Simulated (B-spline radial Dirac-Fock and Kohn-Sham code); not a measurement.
# How the levels of bohrium move as electrons are removed

Calculated with a radial B-spline solver, using multi-electron Dirac-Fock with separately optimised hole states, Breit and Lamb-shift corrections added in first order. Each ion is free and in its tabulated ground configuration. Correlation and solid-state effects are left out.

Reference: Bh⁸⁷⁺, [Ar] 3d2, with 1s 177111.9 eV, 2s 41799.6 eV, 2p1/2 40828.5 eV, 3s 16152.6 eV. Shifts from it, in eV (a dash: the subshell is empty, belongs to an open shell averaged over j, or its hole state is left out as unreliable):

| ion | configuration | 1s | 2s | 2p1/2 | 3s |
| --- | --- | --- | --- | --- | --- |
| Bh⁸⁸⁺ | [Ar] 3d1 | +290.6 | +280.1 | +284.8 | +211.3 |
| Bh⁸⁹⁺ | [Ne] 3s2 3p6 | +583.8 | +562.4 | +572.0 | +423.8 |
| Bh⁹⁰⁺ | [Ne] 3s2 3p5 | ? | ? | ? | ? |
| Bh⁹¹⁺ | [Ne] 3s2 3p4 | +1260.8 | +1118.4 | +1145.7 | +811.6 |
| Bh⁹²⁺ | [Ne] 3s2 3p3 | +1603.0 | +1399.0 | – | +1007.0 |
| Bh⁹³⁺ | [Ne] 3s2 3p2 | +1947.7 | +1681.2 | +1725.4 | +1203.3 |

Problem. Give the missing shifts for Bh⁹⁰⁺.

Solution. 1s +921.1, 2s +839.5, 2p1/2 +857.8, 3s +617.2 (eV).
